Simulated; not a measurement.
C₂H₄BFO₂, SMILES O1C[C@@H](O)B1F.

Geometry optimised at PBE0-D3(BJ)/def2-SVP. The structure was generated by enumeration; whether it is a known compound was not checked. The values are those of a single conformer.

Two levels are set side by side: PBE/def2-TZVPD and PBE0/def2-TZVPD. Energy differences of separate SCF runs at the same geometry; the states with an electron removed or added have multiplicity 2 and 2. Differences are taken from unrounded values.

```
quantity                            PBE0    PBE  PBE minus PBE0
---------------------------------  -----  -----  --------------
vertical ionisation energy (eV)    10.36  10.01           -0.35
vertical singlet–triplet gap (eV)   5.58   5.13           -0.45
```
